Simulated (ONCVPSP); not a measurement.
## zirconium: ONCV pseudisation with PBE, scalar-relativistic reference atom.

Zr (Z = 40), optimised norm-conserving Vanderbilt (ONCV), made with ONCVPSP 4.0.1 (PBE, scalar-relativistic). Core [Kr], reference 4d2 5s1.5 5p0.5. Waves: 5s: rc 2.55 bohr, ncon 4, nbas 7, qcut 2.6 1/bohr, 1 projector; 5p: rc 3.50 bohr, ncon 4, nbas 7, qcut 2 1/bohr, 1 projector; 4d: rc 1.75 bohr, ncon 4, nbas 9, qcut 5.1 1/bohr, 2 projectors, debl 3.1 Ha; f scattering state at 0.44 Ha: rc 2.65 bohr, ncon 4, nbas 8, qcut 4.2 1/bohr, 2 projectors, debl 2.3 Ha. Local part: polynomial inside 1.30 bohr (lpopt 5, dvloc0 0 Ha). Core correction: Teter function, fcfact 5.5, rcfact 1.45.

All-electron outer shells of the reference configuration (PBE, scalar-relativistic, ld1.x):

| shell | level (eV) | outermost node (bohr) | outermost maximum (bohr) |
| --- | --- | --- | --- |
| 4s | -55.14 | 0.55 | 1.08 |
| 4p | -33.09 | 0.56 | 1.17 |
| 5s | -4.81 | 1.47 | 3.11 |
| 4d | -4.14 | 0.58 | 1.59 |
| 5p | -1.77 | 1.70 | 4.10 |

Results:

```
Cutoffs needed             : 14 Ha and 79 Ha (the cutoffs (Ha) at which the residual kinetic energy of the hardest occupied pseudo-wave falls to 1 and 0.1 mHa per electron) The cutoffs count occupied waves only; projector 2 of the f channel, the hardest unoccupied one, needs 46 Ha at the loose tolerance.
Ghost test                 : ghosts flagged at negative energy: s at -137.4 eV, p at -50.8 eV; GHOST(+) flagged for f at 85.4 eV; a true bound ghost makes a file unfit for plane-wave use
Configuration tests        : 2 of 4 tests not solved or not reliable
rms error of d²Exc/dni dnj : 9.36 mHa without and 2.73 mHa with the model core
```

Generation and tests took about 5 s on one core of a shared server CPU.
